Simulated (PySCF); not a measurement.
CH₆N₂Si₂, SMILES [Si@@H]1(N)[SiH2]N=C1. Heavy atoms are numbered as in [NH2:1][Si@H:2]1[CH:3]=[N:4][SiH2:5]1. Hydrogens are named by the atom that carries them.

Geometry: B3LYP-D3(BJ)/def2-SVP. The structure was generated by enumeration; whether it is a known compound was not checked. One conformer was computed; it need not be the lowest.

Calculation: PySCF with PBE/def2-TZVP.

ESP charges are fitted to the potential on shells at 1.4 to 2.0 van der Waals radii. Atomic charges (e), one atom of each kind:

```csv
atom,Mulliken,meta-Löwdin,ESP fit,IAO
N1 (NH2),-0.59,-0.70,-1.04,-0.82
Si2 (SiH),0.24,0.53,0.32,0.66
C3 (CH),-0.10,-0.18,0.18,-0.24
N4,-0.21,-0.41,-0.45,-0.49
Si5 (SiH2),0.16,0.40,0.27,?
H on N1,0.23,0.24,0.42,?
H on Si2,-0.02,-0.08,-0.06,?
H on C3,0.10,0.11,0.04,0.14
H on Si5,-0.02,-0.07,-0.04,?
```

Problem. Fill in the missing entries. (Estimate from the structure and the level; the computed values follow.)

Solution. 
- Si5 (SiH2), IAO: 0.51
- H on N1, IAO: 0.27
- H on Si2, IAO: -0.11
- H on Si5, IAO: -0.10

Problem. Give the Mayer and Wiberg (Löwdin basis) orders of the bonds. (The exact figures need the calculation; the answer reports its results.)

Solution. 
| bond | Mayer | Wiberg |
|---|---|---|
| N1–Si2 | 1.18 | 1.60 |
| Si2–C3 | 0.85 | 1.06 |
| C3–N4 | 1.87 | 2.31 |
| Si2–Si5 | 0.92 | 1.02 |
| N4–Si5 | 1.02 | 1.21 |
